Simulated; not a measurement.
Reactions of AlFH4OSi, SMILES `O[SiH](F)[AlH2]`.

Calculated with an electronic-structure code (gas phase, PBE0-D4/def2-TZVP geometries, no zero-point term in ΔE). CBS: MP2 limit from def2 TZ/QZ plus the TZ coupled-cluster correction, frozen cores. This one scheme is used for every species. DFT in def2-TZVPP. For Ge outer-core shells are correlated without core-valence functions, which leaves a few kJ/mol of doubt a bond. Scalar relativity is left out up to krypton. Each species was taken in one conformer, which may not be the lowest. Close contacts that the SMILES don't draw, and that count in the energies: S···Al 2.49 Å in `O[SiH]([AlH2])S`; S···Al 2.53 Å in `F[SiH]([AlH2])S`.

```
                                                                       reaction  CCSD/CBS(def2) (eV)  B2PLYP (eV)  CCSD(T)/CBS(def2) (eV)
                   `O[SiH](F)[AlH2]` + fluoromethane → `O[SiH]([AlH2])CF` + H–F                 1.82         1.87                    1.77
`O[SiH](F)[AlH2]` + `C[SiH](F)[SiH2]S` → `O[SiH]([AlH2])S` + `C[SiH](F)[SiH2]F`                 0.11         0.06                    0.06
                              `O[SiH](F)[AlH2]` + H₂S → `F[SiH]([AlH2])S` + H₂O                 0.41         0.43                    0.33
                              `O[SiH](F)[AlH2]` + NH₃ → `N[SiH](O)F` + `[AlH3]`                -0.94        -0.95                   -0.92
  `O[SiH](F)[AlH2]` + `B[N](C)[GeH3]` → `C[N]([GeH3])[SiH](O)F` + `[BH2][AlH2]`                 0.83         0.94                    0.87
                                 `O[SiH](F)[AlH2]` + H₂ → `F[SiH2][AlH2]` + H₂O                 0.87         0.91                    0.89
                                     `O[SiH](F)[AlH2]` → `[F][AlH2]` + `O[SiH]`                 1.36         1.27                    1.36
                                    `O[SiH](F)[AlH2]` → `[OH][AlH2]` + `F[SiH]`                 1.61         1.53                    1.63
             `O[SiH](F)[AlH2]` + `OP[SiH3]` → `O[P]([AlH2])[SiH3]` + `O[SiH2]F`                -0.62        -0.62                   -0.64
  `O[SiH](F)[AlH2]` + `N[SiH2]O[SiH3]` → `[AlH2][NH][SiH2]O[SiH3]` + `O[SiH2]F`                -1.30        -1.31                   -1.30
```

Largest T1 diagnostic: 0.016, for `O[SiH]`.

Wall-clock times of runs on species here (2 to 14 atoms): PBE0-D4/def2-TZVPP single point (27 runs), 0.05 to 12 s each on 2 to 4 threads, plus one NVIDIA H100 GPU for one of the runs; CCSD(T)/def2-TZVPP single point (27 runs), 0.1 s to 9.9 min each on 2 to 4 threads, plus one NVIDIA H100 GPU for 3 of the runs; PBE0-D4/def2-TZVP relaxation (27 runs), 0.15 to 99 s each on 2 to 4 threads, plus one NVIDIA H100 GPU for 2 of the runs; PBE0-D4/def2-TZVP vibrational analysis (24 runs), 0.15 s to 3.7 min each on 2 to 4 threads, plus one NVIDIA H100 GPU for one of the runs. They ran on various AMD EPYC, Arm Neoverse and Intel Xeon processors (where recorded). Some hosts and some GPUs were shared with other jobs. The program was a development build.
